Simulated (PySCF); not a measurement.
# Computed vibrations of Ce(CN)3

Ce(CN)3 (singlet in the valence; each metal's 4f electrons, 1 of them, lie in its core potential, out of spins and levels). PySCF 2.14.0, RKS PBE0, Ce lcecp-1-SVP with ECP47, C def2-SVP, N def2-SVP; non-relativistic Hamiltonian with scalar-relativistic core potentials where named; density fitting; no spin-orbit coupling. Central differences of gradients.

```xyz
7

Ce    0.0000    0.0000    0.0000
C     2.4613    0.0000    0.0000
N     3.6283    0.0000    0.0000
C    -1.2306    2.1315    0.0000
N    -1.8142    3.1422    0.0000
C    -1.2306   -2.1315    0.0000
N    -1.8142   -3.1422    0.0000
```

Run from Python with OMP_NUM_THREADS=2. Where DIIS fails, smearing, a level shift and second-order steps follow.
It took 44 s on 2 threads of Intel(R) Xeon(R) Platinum 8488C (Sapphire Rapids), on a shared host.

(1) What are the harmonic wavenumbers and infrared intensities?

(2) Is this a minimum?

An lcecp potential fixes the number of 4f electrons, so in runs with it no electron can move into or out of that shell.

Results:

(1) Modes are labelled in D3h; negative numbers are unstable modes, those under 60 cm⁻¹ near the noise; a finer grid moves soft modes by up to 10 cm⁻¹.
```csv
cm⁻¹,km/mol,symmetry
-32,–,a2''
47,9.4,e'
47,9.4,e'
92,4.8,a2''
114,0.0,e''
114,0.0,e''
133,0.0,a2'
217,0.1,e'
217,0.1,e'
328,0.0,a1'
357,159.1,e'
357,159.1,e'
2276,128.6,e'
2276,128.6,e'
2278,0.0,a1'
```

(2) Probably not: 1 unstable, though so soft as to be near the noise; the lowest moves the atoms so:
```
Ce   0.00  0.00  0.22
C    0.00  0.00 -0.39
N    0.00  0.00 -0.40
C    0.00  0.00 -0.39
N    0.00  0.00 -0.40
C    0.00  0.00 -0.39
N    0.00  0.00 -0.40
```
